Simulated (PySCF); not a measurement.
Species: GeHMe2(NHMe), C3H11GeN.
SMILES: `C[NH][GeH]([CH3])[CH3]`

A linear-response calculation (PySCF, def2-SVPD basis, gas phase, vertical, core orbitals frozen in the response) gave these numbers; the functional is withheld.

Orbital energies (eV): HOMO-3 -10.67, HOMO-2 -10.15, HOMO-1 -9.89, HOMO -7.71, LUMO 1.16, LUMO+1 1.65, LUMO+2 1.95.

```tsv
state	E (eV)	f	main configurations (H = HOMO, L = LUMO)
S1	5.81	0.010	H→L (63%), H→L+2 (13%), H→L+1 (12%)
S2	6.61	0.0079	H→L+1 (78%), H→L (11%)
S3	6.81	0.0081	H→L+2 (38%), H→L+3 (25%), H→L (20%)
S4	7.07	0.028	H→L+3 (53%), H→L+2 (35%)
S5	7.38	0.033	H→L+4 (59%), H→L+5 (24%)
S6	7.71	0.0046	H→L+5 (26%), H→L+6 (21%), H→L+4 (16%)
```

Triplets (Tamm–Dancoff): T1 5.55 eV, H→L (53%), H→L+2 (14%), H→L+1 (11%); T2 6.51 eV, H→L+1 (70%), H→L+2 (10%), H→L+4 (8%); T3 6.58 eV, H→L (39%), H→L+3 (19%), H→L+2 (13%); T4 6.82 eV, H→L+2 (50%), H→L+3 (32%).

Vertical ionisation energy by ΔSCF with the same functional: 8.43 eV. Mean static polarisability: 77.2 au.

**Question.** Which of these was used?
A. PBE
B. CAM-B3LYP
C. B3LYP
D. HF

**Answer.** B. CAM-B3LYP is range-separated, 19% exact exchange at short range and 65% at long range (ω = 0.33 bohr⁻¹). In this run −ε(HOMO) = 7.71 eV differs from the ΔSCF value by -0.72 eV, and S1 differs from the orbital gap of 8.87 eV by -3.06 eV. The ratio −ε(HOMO)/IP is 0.91. Usual ranges for neutral molecules in this basis: 0.85 to 0.93 with CAM-B3LYP, 0.5 to 0.7 with PBE, 0.67 to 0.83 with B3LYP; Hartree–Fock can't fall below 1, since the ion's relaxation only lowers the ΔSCF value. The other options: PBE, a GGA without exact exchange; HF, time-dependent Hartree–Fock, 100% exact exchange; B3LYP, a global hybrid with 20% exact exchange.

Theory: PySCF, TDDFT CAM-B3LYP/def2-SVPD, vertical, gas phase, core orbitals frozen in the response. The structure is a single PBE0-D3(BJ)/def2-SVP conformer in the gas phase; no vibrational or solvent corrections. The CAM-B3LYP/def2-SVPD calculation is non-relativistic and has no spin–orbit coupling, an omission that weighs most on germanium.

Cost: the TDDFT CAM-B3LYP/def2-SVPD run behind this (16 atoms in its input) took 3.4 min of wall time on one thread of Intel Xeon at 2.5 GHz, with a peak memory of 1.2 GiB. The host was shared with other jobs, which can slow a run.
